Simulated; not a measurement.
Problem. Charge is removed step by step from the 5s down level of neutral terbium, starting from [Kr] 4d10 4f9 5s(up 1, down 1) 5p6 6s2. Level of theory: scalar-relativistic Kohn-Sham, PBE, spin-polarised, spherical densities, finite nucleus; open shells are filled with parallel spins first (spin-orbit coupling, left out, can overturn this in heavy ions); Fermi nuclear charge, rms radius 5.06 fm (a radial shooting solver on a logarithmic mesh with Libxc functionals). At the starting occupation the eigenvalue is -46.221 eV. Estimate the energy to remove one whole electron from this level, the eigenvalue at the end, and how far E(n) bends from a straight line.

Solution. Delta-SCF 51.657 eV; final eigenvalue -57.487 eV; the deviation from the straight line is -1.413 eV at 0.5 electron removed, the largest on the grid computed. Slater's transition state (half an electron removed) gives 51.617 eV. Integrating minus the eigenvalue over the occupation (Janak's theorem) gives 51.694 eV. In this scalar-relativistic scheme the density is built from large components alone, so the theorem holds only approximately. The mean slope of the eigenvalue, de/dn, is 11.3 eV per electron.

Timing: 11 timed runs behind this took 0.29 to 0.48 s of wall time each (median 0.3 s), on one thread (processor not recorded).
